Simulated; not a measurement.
`CC(=O)[O][SnH3]` + `O=CO` → `O=C[O][SnH3]` + acetic acid  (ligand exchange at the Sn–O bond)

Calculated with an electronic-structure code (gas phase, PBE0-D4/def2-TZVP geometries, no zero-point term in ΔE). CBS: MP2 limit from def2 TZ/QZ plus the TZ coupled-cluster correction, frozen cores. This one scheme is used for every species. Elements past krypton have def2 core potentials. For Sn outer-core shells are correlated without core-valence functions, which leaves a few kJ/mol of doubt a bond. Each species was taken in one conformer, which may not be the lowest. Close contacts that the SMILES don't draw, and that count in the energies: Sn···O 2.65 Å in `CC(=O)[O][SnH3]`.

`CC(=O)[O][SnH3]`:

Cartesian coordinates in Å:
```
C 0.536 0.525 1.914
C -0.081 0.131 0.609
O -1.276 -0.075 0.456
O 0.753 0.016 -0.391
Sn -0.394 -0.527 -2.006
H 1.051 1.480 1.799
H 1.286 -0.214 2.198
H -0.227 0.601 2.685
H -1.471 0.724 -2.396
H 0.898 -0.605 -3.123
H -1.075 -2.058 -1.744
```

`O=CO`:

Cartesian coordinates in Å:
```
O -0.605 -0.079 1.188
C 0.112 -0.306 0.261
O 0.153 0.401 -0.871
H 0.838 -1.130 0.211
H -0.497 1.114 -0.788
```

`O=C[O][SnH3]`:

Cartesian coordinates in Å:
```
O 0.640 -1.004 1.262
C 1.381 -0.273 0.639
O 0.982 0.510 -0.320
Sn -1.046 0.240 -0.521
H 2.461 -0.211 0.837
H -1.810 0.745 0.905
H -1.341 -1.357 -1.006
H -1.268 1.350 -1.797
```

`CC(=O)O`:

```xyz
8

C     0.120   -0.930   -0.208
C     0.027    0.442    0.380
O     0.306    0.746    1.507
O    -0.419    1.338   -0.520
H    -0.861   -1.243   -0.570
H     0.794   -0.919   -1.067
H     0.482   -1.626    0.544
H    -0.450    2.191   -0.065
```

| species | CCSD(T)/CBS(def2) energy (Eh) |
| --- | --- |
| `CC(=O)[O][SnH3]` | -444.10417 |
| `O=CO` | -189.60296 |
| `O=C[O][SnH3]` | -404.83174 |
| `CC(=O)O` | -228.87529 |

Task: Work out ΔE.

Result: ΔE = (-404.83174) + (-228.87529) − (-444.10417) − (-189.60296) = 0.00010 Eh = +0.1 kcal/mol.

Largest T1 diagnostic among the species: 0.017.

Leaving LDA and LC-ωPBE aside and taking each functional with its dispersion term where it has one, the values, not all of them listed here, spread over 0.4 kcal/mol, from B2PLYP to revPBE-D4.

Wall-clock times of runs on species here (5 to 11 atoms): PBE0-D4/def2-TZVP relaxation (4 runs), 11 to 70 s each; PBE0-D4/def2-TZVP vibrational analysis (4 runs), 43 s to 2.5 min each. They ran on 2 to 4 threads of various AMD EPYC and Arm Neoverse processors (where recorded). Some hosts were shared, and the program was a development build.
